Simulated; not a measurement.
Reactions of `[AlH2][NH][SiH3]`.

Program: an electronic-structure code. Geometries: PBE0-D4/def2-TZVP. ΔE: electronic, gas phase. CCSD(T)/CBS is the MP2 limit (def2-TZVPP, def2-QZVPP) plus CCSD(T) − MP2 in def2-TZVPP, frozen cores. This one scheme is used for every species. Functionals use def2-TZVPP. B3LYP here is the variant with VWN-RPA as its local correlation; programs differ in this. For Ge outer-core shells are correlated without core-valence functions, which leaves a few kJ/mol of doubt a bond. Scalar relativity is left out up to krypton. One conformer a species, not always the lowest. Close contacts that the SMILES don't draw, and that count in the energies: Cl···Al 2.60 Å in `O[B]([AlH2])CCl`; Al···F 2.01 Å in `CB(F)[NH][AlH2]`.

| reaction | CCSD(T)/CBS(def2) (kcal/mol) |
| --- | --- |
| `[AlH2][NH][SiH3]` + `O[B]([GeH3])CCl` → `O[B]([AlH2])CCl` + `[SiH3][NH][GeH3]` | 26.4 |
| `[AlH2][NH][SiH3]` + `[SiH3][SiH2][GeH3]` → `[AlH2][NH][SiH2][GeH3]` + disilane | 2.2 |
| `[AlH2][NH][SiH3]` + `CC#CS` → `[SiH3]C#CS` + `C[NH][AlH2]` | 18.3 |
| `[AlH2][NH][SiH3]` + `CB(N)F` → `CB(F)[NH][AlH2]` + `N[SiH3]` | ? |
| `[AlH2][NH][SiH3]` + `CCF` → `C[CH](F)[AlH2]` + `N[SiH3]` | ? |
| `[AlH2][NH][SiH3]` + `C[O][Al]([OH])[F]` → `C[O][Al]([F])[O][SiH3]` + `[NH2][AlH2]` | -13.1 |
| `[AlH2][NH][SiH3]` + H–F → `[F][AlH2]` + `N[SiH3]` | -18.6 |
| `[AlH2][NH][SiH3]` + `O=CS[SiH2]O` → `O=CS[SiH3]` + `O[SiH2][NH][AlH2]` | -0.9 |

Task: Fill in the missing values. (Estimate.)

Result: Computed: `[AlH2][NH][SiH3]` + `CB(N)F` → `CB(F)[NH][AlH2]` + `N[SiH3]`: +3.5 kcal/mol; `[AlH2][NH][SiH3]` + `CCF` → `C[CH](F)[AlH2]` + `N[SiH3]`: +34.9 kcal/mol.

Largest T1 diagnostic: 0.017, for `O=CS[SiH3]`.

Wall-clock times of runs on species here (2 to 12 atoms): PBE0-D4/def2-TZVPP single point (23 runs), 0.15 to 4.6 s each on 2 to 4 threads, plus one NVIDIA H100 GPU for one of the runs; PBE0-D4/def2-TZVP vibrational analysis (19 runs), 1.2 s to 4 min each on 2 to 4 threads. They ran on various AMD EPYC, Arm Neoverse and Intel Xeon processors (where recorded). Some hosts and some GPUs were shared with other jobs. The program was a development build.
